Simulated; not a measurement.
All-electron calculation, scalar-relativistic Kohn-Sham, PBE, spin-polarised, spherical densities, finite nucleus; open shells are filled with parallel spins first (spin-orbit coupling, left out, can overturn this in heavy ions); Fermi nuclear charge, rms radius of each element as measured or else 0.836 A^(1/3) + 0.57 fm. Program: a radial shooting solver on a logarithmic mesh with Libxc functionals. Each species is in its NIST ground configuration. Rank Cm, Cf, Lr, Np, Pu, Fm, Bk, Th, U, Md, Am, Pa, Es, No, Ac by radius at which the density is 0.001 e/bohr^3 (bohr), largest first.

Answer. Ac 5.54, Th 5.45, Pa 5.41, U 5.36, Np 5.31, Lr 5.29, Pu 5.23, Cm 5.20, Am 5.19, Bk 5.12, Cf 5.08, Es 5.05, Fm 5.01, Md 4.98, No 4.95.

Cost: 30 timed runs behind this needed 0.3 to 0.49 s of wall time each (median 0.34 s), on one thread (processor not recorded).
